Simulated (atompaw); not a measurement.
Logarithmic derivatives: rhenium (Re), PAW (atompaw)

```json
{
 "Element": "rhenium (Re)",
 "Generator": "atompaw 4.2.0.5",
 "Type": "PAW",
 "Functional": "PBE",
 "Relativity": "scalar-relativistic",
 "Frozen core": "[Kr] 4d10 4f14",
 "Valence charge": "15",
 "Reference configuration": "5s2 5p6 5d5 6s0.5 6p0 (charge +1.5)",
 "Partial waves": "5s (bound); 6s (bound); 5p (bound); 6p (bound, empty); 5d (bound); 5d channel at 0.05 Ry",
 "Local potential": "troulliermartins scheme with l = 3 at 0 Ry, radius 2.20 bohr",
 "Core correction": "smooth core density matched at 1.80 bohr",
 "Augmentation charge": "sinc compensation charge, radius 2.70 bohr; PAW radius 2.75 bohr; waves and projectors: bloechl"
}
```

The phase is arctan(r·u′/u) with u = r·R(r), unwrapped; energies in Ry, scanned from -9 to 5 Ry. A pole is an energy at which the radial function vanishes at the test radius. The pseudo phase is shifted by a multiple of π to meet the all-electron one at the reference energy, and phase errors are pseudo minus all-electron; the curves can meet again beyond the range given. Levels narrower than the energy grid can be missing from the lists of poles.

For each channel, where are the poles, and over which energies does the pseudopotential scatter like the atom?

```csv
channel,radius (bohr),reference energy (Ry),"poles, all-electron","poles, pseudo",unbroken range about the reference energy with phases within 0.05 rad,phase error 1 Ry above the reference energy (rad)
s,2.76,-1.20,"-7.12, 0.61","-7.12, 0.50",below 1.6,-0.007
p,2.76,-0.74,"-4.30, 2.14","-4.30, 2.05",below 4.0,-0.003
d,2.76,-1.26,"-0.87, 4.79","-0.87, 4.75",the whole range,-0.000
```

Phases in the d channel:

```csv
E (Ry),all-electron,pseudo
-9.00,1.443,1.443
-8.76,1.442,1.442
-8.52,1.439,1.439
-8.28,1.437,1.437
-8.04,1.435,1.435
-7.80,1.433,1.433
-7.56,1.430,1.430
-7.32,1.427,1.427
-7.08,1.425,1.425
-6.84,1.422,1.422
-6.60,1.419,1.419
-6.36,1.415,1.415
-6.12,1.411,1.411
-5.88,1.407,1.407
-5.64,1.403,1.403
-5.40,1.399,1.399
-5.16,1.394,1.394
-4.92,1.388,1.388
-4.68,1.382,1.382
-4.44,1.375,1.375
-4.20,1.368,1.368
-3.96,1.359,1.359
-3.72,1.349,1.349
-3.48,1.337,1.337
-3.24,1.323,1.323
-3.00,1.306,1.306
-2.76,1.284,1.284
-2.52,1.254,1.254
-2.28,1.211,1.211
-2.04,1.139,1.139
-1.80,0.992,0.992
-1.56,0.527,0.527
-1.32,-0.860,-0.860
-1.08,-1.416,-1.416
-0.84,-1.586,-1.586
-0.60,-1.674,-1.674
-0.36,-1.736,-1.736
-0.12,-1.789,-1.789
0.12,-1.844,-1.844
0.36,-1.907,-1.907
0.60,-1.988,-1.988
0.84,-2.103,-2.103
1.08,-2.286,-2.286
1.32,-2.603,-2.604
1.56,-3.124,-3.125
1.80,-3.683,-3.685
2.04,-4.050,-4.051
2.28,-4.257,-4.258
2.52,-4.382,-4.383
2.76,-4.464,-4.465
3.00,-4.522,-4.523
3.24,-4.565,-4.567
3.48,-4.599,-4.601
3.72,-4.627,-4.629
3.96,-4.651,-4.652
4.20,-4.671,-4.673
4.44,-4.689,-4.691
4.68,-4.705,-4.707
4.92,-4.721,-4.723
```

Run time: the atompaw run behind this took 33 s of wall time on one thread (processor not recorded).
